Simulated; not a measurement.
Spin states of Na(OH), started from a rough parent molecule geometry. Each multiplicity (1, 3) was relaxed separately, from its own r2SCANh/def2-TZVP geometry; that of the singlet:

```xyz
3

Na    -1.0787    -0.7864    -0.8896
O      0.2200     0.1594     0.1812
H      0.8587     0.6269     0.7083
```

Charge 0. Energies are electronic, without zero-point terms. Runs at multiplicity 5 are not shown (unconverged, doubtful or too high), so this orders the listed states alone. The multiplicity alone is fixed; the spatial state is the one that the search reached.

### Question
What spin state does frozen-core CCSD(T)/def2-TZVP (restricted for the singlet, unrestricted otherwise) prefer here?

### Answer
Singlet < triplet. The singlet lies lowest; the triplet follows 71.2 kcal/mol above it.

```tsv
state	ΔE (kcal/mol)	<S²> of the reference	point group	bonding	Hessian
singlet	0.0	0.00	C∞v	same bonds	minimum
triplet	71.2	2.01	Cs	same bonds	minimum
```

- singlet: distances Na1–O2 1.927 Å.
- triplet: distances Na1–O2 2.565 Å.

Frozen core orbitals: 2, fewer than the noble-gas cores hold.
